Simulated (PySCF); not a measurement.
Can point charges reproduce the dipole moment of `C=C[SiH2]CC(=C)C#N`?

Coordinates (GFN2-xTB, Å) and charges (e) from the PBE0/pcSseg-1 density (PySCF):

```csv
atom,x,y,z,Mulliken,IAO,Hirshfeld,ESP-fitted
C1,-2.899,-0.344,0.664,-0.1448,-0.2720,-0.0802,-0.3367
C2,-1.644,0.077,0.662,-0.4926,-0.4244,-0.1394,-0.2774
Si3,-0.789,0.926,-0.783,+0.7029,+0.7664,+0.3468,+0.4676
C4,0.781,-0.100,-1.210,-0.3901,-0.5331,-0.1497,-0.4271
C5,1.694,-0.189,-0.036,-0.4123,-0.0188,+0.0225,-0.0211
C6,1.786,-1.238,0.783,-0.0047,-0.2913,-0.0712,-0.4554
C7,2.479,0.963,0.215,+0.1635,+0.1354,+0.0807,+0.4532
N8,3.111,1.901,0.402,-0.2406,-0.2388,-0.2181,-0.4814
H9,-3.537,-0.225,-0.197,+0.1167,+0.1454,+0.0458,+0.1692
H10,-3.352,-0.824,1.519,+0.1221,+0.1518,+0.0505,+0.1663
H11,-1.055,-0.068,1.562,+0.1401,+0.1546,+0.0386,+0.1693
H12,-0.375,2.281,-0.405,-0.0460,-0.1126,-0.0723,-0.0865
H13,-1.645,0.940,-1.973,-0.0865,-0.1196,-0.0735,-0.0982
H14,1.295,0.380,-2.043,+0.1675,+0.1667,+0.0503,+0.1576
H15,0.494,-1.105,-1.522,+0.1551,+0.1607,+0.0511,+0.1719
H16,1.200,-2.126,0.617,+0.1199,+0.1606,+0.0586,+0.2243
H17,2.446,-1.238,1.634,+0.1300,+0.1691,+0.0595,+0.2046
```

Task: Form Σ q r in debye for every column and set it beside the full dipole.

Result: The full density gives (-2.75, -3.26, -0.50) D, 4.29 D in size; dipole vectors point from the negative to the positive end.

| scheme | μx | μy | μz | size (D) | share of the full size (%) | angle to the full dipole (°) |
| --- | --- | --- | --- | --- | --- | --- |
| Mulliken | -3.53 | -1.73 | -1.31 | 4.14 | 97 | 26 |
| IAO | -2.59 | -1.62 | -0.94 | 3.20 | 75 | 20 |
| Hirshfeld | -1.99 | -2.04 | -0.52 | 2.89 | 67 | 6 |
| ESP-fitted | -2.76 | -3.25 | -0.52 | 4.30 | 100 | 0 |

Task: Which set comes closest?

Result: Length of the difference vector: ESP-fitted 0.03 D, Hirshfeld 1.44 D, IAO 1.70 D, Mulliken 1.90 D. Closest: ESP-fitted. ESP charges are fitted to the potential around the molecule, whose slowest-falling term is the dipole's. 

Task: What is left for the Hirshfeld atoms' own dipoles?

Result: The shares of the density sum to the whole, so what Σ q r misses lies in dipoles about the nuclei. The atomic dipoles sum to (-2.75, -3.26, -0.50) − (-1.99, -2.04, -0.52) = (-0.76, -1.22, 0.02) D, 1.44 D in size.

Task: With the origin at the mean of the coordinates, (0.000, 0.001, -0.007) Å, which are the largest single terms, by size, of the IAO dipole along the direction of the full one?

Result: N8 +3.99, C1 -2.67, H10 +1.89, C2 -1.87, H9 +1.72 D; all 17 atoms together +3.00 D. The single terms depend on the origin, their sum doesn't.

Task: Give the size of the full dipole in other units.

Result: 4.29 D = 1.688 au = 0.893 e·Å = 14.31 × 10⁻³⁰ C·m.

One conformer (not necessarily the lowest) at the GFN2-xTB geometry, without solvent, vibrations or thermal averaging.

These values come from a run that also computed NMR shieldings. On one thread, Arm Neoverse V2 (aarch64) (shared host), this took 29 s wall and 0.87 GiB of memory at its peak.

Shape of the structure used: `[CH2:1]=[CH:2][SiH2:3][CH2:4][C:5](=[CH2:6])[C:7]#[N:8]`: C1–C2–Si3–C4 -124°, C2–Si3–C4–C5 -59°, Si3–C4–C5–C6 100°.
